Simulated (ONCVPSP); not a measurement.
## Cutoff test, thallium (Tl), ONCV

```
Element                 : thallium
Generator               : ONCVPSP 4.0.1
Type                    : optimised norm-conserving Vanderbilt (ONCV)
Functional              : PBE
Relativity              : scalar-relativistic
Frozen core             : [Kr] 4d10 4f14
Valence charge          : 21
Reference configuration : 5s2 5p6 5d10 6s2 (charge +1)
Partial waves           : 5s+6s: rc 1.55 bohr, ncon 4, nbas 7, qcut 9.1 1/bohr, 2 projectors; 5p: rc 1.55 bohr, ncon 4, nbas 8, qcut 6.9 1/bohr, 3 projectors, debl 1.5 Ha; 5d: rc 1.65 bohr, ncon 3, nbas 7, qcut 7.9 1/bohr, 2 projectors, debl 1.5 Ha
Local potential         : polynomial inside 1.50 bohr (lpopt 5, dvloc0 0 Ha)
Core correction         : Teter function, fcfact 5.75, rcfact 1.55
```

In the p channel the program set the typed energies aside and used -3.064, 0.250, 1.750 Ha.

Question: For each optimised wave give the share of its norm inside rc, the residual kinetic energy above qcut (Ha) and the cutoffs (Ha) for errors of 10, 1, 0.1 and 0.01 mHa per electron.

Answer:

```
         wave  norm inside rc  residual KE  10 mHa  1 mHa  0.1 mHa  0.01 mHa
           5s           0.979      4.2e-07    21.2   27.3     32.3      36.0
           6s           0.124      1.3e-06    19.7   27.6     33.4      37.6
           5p           0.932      2.4e-05    13.6   16.8     19.6      63.7
p projector 2           0.034      4.4e-05    10.3   13.8     17.3      62.6
p projector 3           0.082      2.1e-04    12.2   15.8     27.7      69.0
           5d           0.738      3.3e-06    18.4   22.9     26.6      29.8
d projector 2           0.119      2.2e-06    16.9   22.0     25.9      29.2
```

The occupied waves need 28 Ha and 33 Ha for 1 and 0.1 mHa.

Time and hardware: the ONCVPSP run behind this took 3.7 s of wall time on one thread (processor not recorded).
